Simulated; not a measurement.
Trend from Tl3+ to U3+: ionisation energy by Delta-SCF between NIST ground configurations, and size. All-electron calculation, scalar-relativistic Kohn-Sham, PBEsol, spin-polarised, spherical densities, finite nucleus; open shells are filled with parallel spins first (spin-orbit coupling, left out, can overturn this in heavy ions); Fermi nuclear charge, rms radius of each element as measured or else 0.836 A^(1/3) + 0.57 fm. Program: a radial shooting solver on a logarithmic mesh with Libxc functionals.

species       configuration  configuration of the ion  IE (eV)  NIST (eV)       kind  r at 0.001 e/bohr^3 (bohr)
Tl3+         [Xe] 4f14 5d10             [Xe] 4f14 5d9   51.628      51.14       exp.                        3.20
Pb3+     [Xe] 4f14 5d10 6s1            [Xe] 4f14 5d10   42.975     42.333       exp.                        3.37
Bi3+                   [Hg]        [Xe] 4f14 5d10 6s1   45.160       45.4       exp.                        3.45
Po3+               [Hg] 6p1                      [Hg]   34.884         36     theory                        3.67
At3+               [Hg] 6p2                  [Hg] 6p1   37.854     39.650  semi-emp.                        3.74
Rn3+               [Hg] 6p3                  [Hg] 6p2   40.627         37     theory                        3.75
Fr3+               [Hg] 6p4                  [Hg] 6p3   40.792         39     theory                        3.75
Ra3+               [Hg] 6p5                  [Hg] 6p4   43.817         41     theory                        3.72
Ac3+                   [Rn]                  [Hg] 6p5   46.662         45  semi-emp.                        3.68
Th3+               [Rn] 5f1                      [Rn]   29.476      28.65       exp.                        3.66
Pa3+               [Rn] 5f2                  [Rn] 5f1   31.488       30.9  semi-emp.                        3.63
U3+                [Rn] 5f3                  [Rn] 5f2   33.361         37       exp.                        3.59

Reference values: NIST Atomic Spectra Database (exp. = measured, semi-emp. = semi-empirical, theory = theoretical value adopted there). Open shells are spherical and high-spin; term and fine-structure splittings are not resolved. Spin-orbit splitting is averaged out at the scalar-relativistic level.

Timing: 24 timed runs behind this took 0.25 to 0.31 s of wall time each (median 0.28 s), on one thread (processor not recorded).
